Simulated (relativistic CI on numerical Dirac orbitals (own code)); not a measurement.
## Sensitivity of the levels of Hs⁸⁶⁺ to α and to the nuclear radius

Method of calculation: Dirac-Coulomb-Breit CI, orbitals from a KLI potential per configuration, derivatives by finite differences, unscaled Slater integrals, QED left out (own radial code, finite nucleus).

Configurations in the expansion (outside the closed core [Ne] 3s2): 3p6.3d4, 3p5.3d5, 3p4.3d6, 3p6.3d3.4p, 3p6.3d2.4s2, 3p6.3d2.4s.4p. Levels of other configurations are missing.

With x = (α/α₀)² − 1 an excitation energy changes as ω = ω₀ + qx; K = 2q/ω₀ is the relative enhancement. Terms are leading LS components, so labels can repeat. The field-shift factor is F = δν/δ⟨r²⟩ for the transition from the lowest level.

Lowest level 3p6.3d4 3P_0.

```csv
Level,ω₀ (cm⁻¹),q (cm⁻¹),F (GHz/fm²)
3p6.3d4 5D_1,3314585,3.584e+06,717
3p6.3d4 1G_4,3440493,3.531e+06,720
3p6.3d4 1D_2,3524332,3.573e+06,725
3p6.3d4 3F_3,3561053,3.569e+06,727
3p6.3d4 5D_2,6727287,7.165e+06,1440
3p6.3d4 5D_0,6747752,7.183e+06,1440
3p6.3d4 3H_4,6758930,7.135e+06,1440
3p6.3d4 5D_3,6802237,7.158e+06,1440
3p6.3d4 3H_5,6810563,7.104e+06,1440
3p6.3d4 1I_6,6828369,7.069e+06,1440
3p6.3d4 3D_1,6933751,7.172e+06,1450
3p6.3d4 3F_3,6934720,7.136e+06,1450
3p6.3d4 3G_4,6940804,7.116e+06,1450
3p6.3d4 3F_2,6983006,7.145e+06,1450
3p6.3d4 3F_2,7158597,7.175e+06,1460
3p6.3d4 3F_4,7223283,7.161e+06,1460
3p6.3d4 1D_2,7430098,7.2e+06,1470
3p5.3d5 3F°_4,7494724,4.045e+06,1320
3p5.3d5 3P°_2,7579143,4.063e+06,1320
3p6.3d4 1S_0,7687924,7.243e+06,1490
3p5.3d5 3D°_3,7711556,4.074e+06,1330
3p5.3d5 3D°_1,8103559,4.096e+06,1350
3p6.3d4 5D_4,10190597,1.075e+07,2160
```

At this charge energies of transitions that change n are usually good to better than 1 %, and those within a shell (Δn = 0) to a few per cent.

(1) Which transition from the lowest level has the largest |K|?

Answers

(1) 3p6.3d4 5D_1 at 3314585 cm⁻¹, K = 2.16.
